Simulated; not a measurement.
Correlation energies from several functionals, in hartree. Species: Ga13+ [Ar]; Mn+ [Ar] 3d5 4s1; Am+ [Rn] 5f7 7s1; As3+ [Ar] 3d10 4s2. Method: non-relativistic Kohn-Sham, PBE, spin-polarised, spherical densities, point nucleus; computed with a radial shooting solver on a logarithmic mesh with Libxc functionals. Every spin shell is full or empty, so the densities are truly spherical. Functionals are evaluated on that one density, not self-consistently.

functional     Ga13+       Mn+      Am+     As3+
PW92         -1.8210   -1.9974  -9.9795  -2.8167
VWN5         -1.8293   -2.0075  -10.019  -2.8299
PZ           -1.8201   -1.9857  -9.9830  -2.8135
Wigner      -0.98035   -1.1265  -4.9848  -1.6101
Chachiyo     -1.7984   -1.9588  -9.8689  -2.7766
PBE         -0.82755   -1.0140  -5.9499  -1.4765
PBEsol      -0.96423   -1.1696  -6.6387  -1.6920
LYP         -0.87823   -1.0396  -5.1313  -1.4967
PW91        -0.93090   -1.1079  -6.3732  -1.6085
revTPSS     -0.84447   -1.0333  -5.9907  -1.5019
SCAN        -0.81688   -1.0188  -6.0129  -1.4889
r2SCAN      -0.82528   -1.0268  -6.0244  -1.4996
B95          -1.0911   -1.1975  -7.4330  -1.7979
Tao-Mo      -0.77539  -0.95511  -5.8346  -1.4122

Timing: 4 timed runs behind this needed 0.18 to 0.47 s of wall time each, on one thread of Arm Neoverse N1. The hosts were shared with other jobs.
